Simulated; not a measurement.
Results of a calculation; reference values are marked as such.
U10+, configuration [Xe] 4f14 5d10 6s1 6p(1/2: 2, 3/2: 1) (not the ground configuration).

Level of theory: Dirac Kohn-Sham, BLYP, spin-unpolarised, spherical densities, finite nucleus; Fermi nuclear charge, rms radius 5.8571 fm (a radial shooting solver on a logarithmic mesh with Libxc functionals).

Energy parts (eV):
| part | energy |
|---|---|
| total | -763066.16 |
| kinetic | 933222.15 |
| electron-nucleus | -1955916.32 |
| Hartree | 272537.55 |
| exchange-correlation | -12909.54 |

Orbitals (lengths in bohr, moments of r in powers of bohr; <r^-3> diverges for s and p1/2; r(max) is where P^2 peaks):
orbital,occ.,eigenvalue (eV),r(max),<1/r>,<r^-3>
1s1/2,2,-115801.9,0.008131,122.4,-
2s1/2,2,-21749.11,0.04858,30.96,-
2p1/2,2,-21000.82,0.03464,30.95,-
2p3/2,4,-17173.26,0.04357,22.79,35340
3s1/2,2,-5600.233,0.1371,11.27,-
3p1/2,2,-5254.749,0.1268,11.19,-
3p3/2,4,-4372.897,0.1446,9.031,8765
3d3/2,4,-3816.890,0.1112,8.934,1560
3d5/2,6,-3637.904,0.1159,8.499,1200
4s1/2,2,-1535.049,0.3050,4.834,-
4p1/2,2,-1378.407,0.3008,4.727,-
4p3/2,4,-1148.248,0.3353,3.985,2313
4d3/2,4,-896.3838,0.3230,3.805,386.2
4d5/2,6,-854.0126,0.3329,3.652,289.2
4f5/2,6,-523.1757,0.2831,3.387,71.40
4f7/2,8,-512.1180,0.2874,3.330,66.83
5s1/2,2,-451.6143,0.6331,2.155,-
5p1/2,2,-390.2857,0.6508,2.048,-
5p3/2,4,-334.7520,0.7213,1.779,559.1
5d3/2,4,-243.4264,0.7763,1.574,79.23
5d5/2,6,-234.8518,0.7987,1.521,58.96
6s1/2,1,-173.9212,1.283,1.014,-
6p1/2,2,-152.6112,1.365,0.9423,-
6p3/2,1,-138.6228,1.499,0.8472,143.9

The highest occupied level is 6p3/2 at -138.62 eV. The electron density at the nucleus is 6.136e+06 e/bohr^3. Summed over all electrons, <r^2> = 27.24 bohr^2, which gives a Langevin (diamagnetic) susceptibility term of -21.6 x 10^-6 cm^3/mol.

Run time: the calculation behind this took 0.23 s (wall time) on one thread (processor not recorded).
